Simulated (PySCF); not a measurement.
The multiplicity was assumed; other spin states weren't computed. The geometry has D3h symmetry (within 0.05 Å) and had no frequency check at the DFT level, so a distortion to lower symmetry isn't ruled out.

Delta-SCF ions had no search for a lower state. Excitations are Tamm–Dancoff values on a coarser integration grid. The basis has no diffuse functions, so Rydberg states are missing or too high.

Z-matrix (Å, degrees):
```
Mg
O 1 1.8405
O 1 1.8405 2 132.82
Mg 2 1.8405 1 107.19 3 0.00
O 4 1.8405 2 132.81 1 0.00
Mg 5 1.8405 4 107.19 2 -0.01
```
Charge 0, multiplicity 1.

Q: Give the total energy, brightest of the four lowest singlets (TDA), vertical ionisation energy (Delta-SCF), vertical electron affinity (Delta-SCF) and HOMO at the level CAM-B3LYP-D3(BJ)/def2-SVP // B3LYP-D3(BJ)/def2-SVP run with PySCF.

A: 
```json
{
 "total_energy": "-825.6416 Ha",
 "brightest of the four lowest singlets (TDA)": "3.72 eV",
 "vertical ionisation energy (Delta-SCF)": "8.75 eV",
 "vertical electron affinity (Delta-SCF)": "0.65 eV",
 "HOMO": "-7.99 eV"
}
```
